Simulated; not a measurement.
`[SiH3]C[Se][SiH3]` → `C[SiH2][SiH2][SeH]`  (isomerisation)

Program: an electronic-structure code. Geometries: PBE0-D4/def2-TZVP. ΔE: electronic, gas phase. CCSD(T)/CBS adds triple-zeta CCSD(T) − MP2 to the extrapolated MP2 energy (def2 sets, frozen cores). DFT in def2-TZVPP. B3LYP here is the variant with VWN-RPA as its local correlation; programs differ in this. For Se outer-core shells are correlated without core-valence functions, which leaves a few kJ/mol of doubt a bond. Scalar relativity is left out up to krypton. One conformer a species, not always the lowest.

Q: Is it downhill or uphill in electronic energy at CCSD(T)/CBS, and by how much? (Best estimate.)

A: the program gave: Downhill: ΔE = -0.57 eV.

Q: What do these levels give: PBE-D4, B3LYP-D4, ωB97M-V, PBE, r2SCAN, HF/def2-TZVPP, MP2/def2-TZVPP, CCSD/def2-TZVPP, CCSD(T)/def2-TZVPP, HF/def2-QZVPP, MP2/CBS(def2), CCSD/CBS(def2)? (An estimate is asked.)

A: The calculation gave: PBE-D4 -0.70, B3LYP-D4 -0.59, ωB97M-V -0.57, PBE -0.72, r2SCAN -0.68, HF/def2-TZVPP -0.54, MP2/def2-TZVPP -0.50, CCSD/def2-TZVPP -0.57, CCSD(T)/def2-TZVPP -0.56, HF/def2-QZVPP -0.53, MP2/CBS(def2) -0.51, CCSD/CBS(def2) -0.58 eV.

Largest T1 diagnostic among the species: 0.010.

Wall times of runs on species here (12 atoms): PBE-D4/def2-TZVPP single point (2 runs), 1.3 to 2.7 s each; CCSD(T)/def2-TZVPP single point (2 runs), 85 s to 3.4 min each. They ran on 4 threads of AMD EPYC 7B13 or AMD EPYC 9R45. The hosts were shared, so the times are rough. The program was a development build.
